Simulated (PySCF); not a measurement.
H3BF3N, triplet, at the geometry of the source list (a higher spin typed on purpose: for a closed-shell molecule this is an excited state) (in this run its highest filled SCF level lies above zero, so its values depend strongly on the basis, on diffuse functions most of all). Base run: HF/STO-3G in PySCF.

Here is a job for PySCF.
```python
from pyscf import gto, scf

mol = gto.Mole()
mol.atom = '''
    B    -0.104500    0.529800    0.669800
    F     1.153000    0.886400    1.006100
    F    -0.732100   -0.228200    1.593500
    F    -0.854300    1.538300    0.177300
    N     0.105400   -0.534300   -0.675500
    H    -0.511300   -0.228500   -1.423200
    H    -0.133000   -1.476200   -0.377300
    H     1.076800   -0.487300   -0.970700
'''
mol.basis = 'sto-3g'
mol.charge = 0
mol.spin = 2
mol.verbose = 5
mol.build()

mf = scf.UHF(mol)
mf.kernel()
mo_i, mo_e, stable_i, stable_e = mf.stability(internal=True, external=True, return_status=True, nroots=6, tol=1e-6)
print('internally stable:', stable_i, ' externally stable:', stable_e)
if not stable_i:
    umf = mf.copy()
    umf.scf_summary = {}
    umf.kernel(umf.make_rdm1(mo_i, mf.mo_occ))
```

The bond that is stretched is that between atoms 2 and 1. A test that says stable can miss a lower solution.

The base run was repeated with changes; each row names its change, and settings that it needs were set with it.

| change | ΔE vs base (kcal/mol) | <S^2> | E after following the instability (Eh) | <S^2> there | stability test says |
|---|---|---|---|---|---|
| base | 0.000 | 2.024 | - | - | external instability |
| bond × 1.25 | -128.2 | 2.002 | -373.80826 | 2.00 | internal instability |
| bond × 1.5 | -184.4 | 2.002 | -373.89692 | 2.00 | internal instability |
| bond × 1.8 | -204.7 | 2.002 | - | - | external instability |
| bond × 2.2 | -209.6 | 2.002 | -373.93653 | 2.00 | internal instability |
| bond × 3.0 | -210.2 | 2.002 | -373.93724 | 2.00 | internal instability |

On stretching, the SCF can end on different states; <S^2> shows the spin contamination of each.
